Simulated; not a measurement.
Cartesian coordinates (Å):
```xyz
9

B     -0.0057     0.0053     0.0000
B      1.9928     0.0002     0.0025
B      1.4096     1.4087     0.0057
B      0.0009     1.9915    -0.0088
B     -1.4065     1.4062    -0.0114
B     -1.9915    -0.0014    -0.0027
B     -1.4083    -1.4099     0.0056
B      0.0004    -1.9927     0.0075
B      1.4084    -1.4079     0.0015
```
Charge -1, spin multiplicity 1.

Q: Predict the total energy and HOMO from CAM-B3LYP-D3(BJ)/def2-SVPD // PBE0-D3(BJ)/def2-SVP run with an electronic-structure code.

A: 
| Quantity | Result |
|---|---|
| total energy | -6071.38 eV |
| HOMO | -2.75 eV |
